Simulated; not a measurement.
Isoelectronic series with 2 electrons, each ion in its NIST ground configuration. All-electron calculation, scalar-relativistic Kohn-Sham, PBEsol, spin-polarised, spherical densities, finite nucleus; Fermi nuclear charge, rms radius of each element as measured or else 0.836 A^(1/3) + 0.57 fm. Program: a radial shooting solver on a logarithmic mesh with Libxc functionals. Total energies (hartree) and mean radii <r> (bohr) (* marks an orbital that is empty in some or all of the ions):

| ion | configuration | E (hartree) | 2s* | 1s |
|---|---|---|---|---|
| Rn84+ | [He] | -8242.1036 | 0.06054 | 0.01498 |
| Fr85+ | [He] | -8463.2543 | 0.05957 | 0.01474 |
| Ra86+ | [He] | -8688.5833 | 0.05863 | 0.01450 |
| Ac87+ | [He] | -8918.4394 | 0.05770 | 0.01427 |
| Th88+ | [He] | -9152.2514 | 0.05679 | 0.01404 |
| Pa89+ | [He] | -9391.1828 | 0.05589 | 0.01382 |
| U90+ | [He] | -9633.9283 | 0.05501 | 0.01360 |
| Np91+ | [He] | -9882.3812 | 0.05414 | 0.01338 |
| Pu92+ | [He] | -10134.6349 | 0.05329 | 0.01317 |
| Am93+ | [He] | -10392.4185 | 0.05246 | 0.01296 |

Run times: 10 timed runs behind this took 0.07 to 0.08 s of wall time each (median 0.07 s), on one thread (processor not recorded).
